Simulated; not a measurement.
Values are calculated unless marked as measured or tabulated.
Species: Md LXXI. Configuration: [Ar] 3d10 4s2 4p1. Code: a radial shooting solver on a logarithmic mesh with Libxc functionals. Model: scalar-relativistic Kohn-Sham, LB94 model potential, spin-polarised, spherical densities, finite nucleus; open shells are filled with parallel spins first (spin-orbit coupling, left out, can overturn this in heavy ions); Fermi nuclear charge, rms radius 5.89 fm (estimated from 0.836 A^(1/3) + 0.57 fm).

Unscreened Slater integrals over Kohn-Sham orbitals (eV). They are taken over the spin-up orbitals.

F0(4p,4p): 93.008
F2(4p,4p): 47.826
F0(4p,4s): 95.428
G1(4p,4s): 63.013
F0(4p,3d): 117.19
F2(4p,3d): 35.228
G1(4p,3d): 11.377
G3(4p,3d): 11.661
F0(4p,3p): 115.30
F2(4p,3p): 37.355
G0(4p,3p): 10.361
G2(4p,3p): 12.368
F0(4s,4s): 98.205
F0(4s,3d): 121.89
G2(4s,3d): 12.616
F0(4s,3p): 119.82
G1(4s,3p): 12.896
F0(3d,3d): 206.11
F2(3d,3d): 105.86
F4(3d,3d): 68.313
F0(3d,3p): 193.43
F2(3d,3p): 92.977
G1(3d,3p): 101.18
G3(3d,3p): 67.153
F0(3p,3p): 186.36
F2(3p,3p): 92.644

Derived for the open shells (J is the average intra-shell exchange parameter used in DFT+U). 4p: J = F2/5 = 9.565 eV.

Cost: the run behind this needed 0.17 s on one thread (processor not recorded).
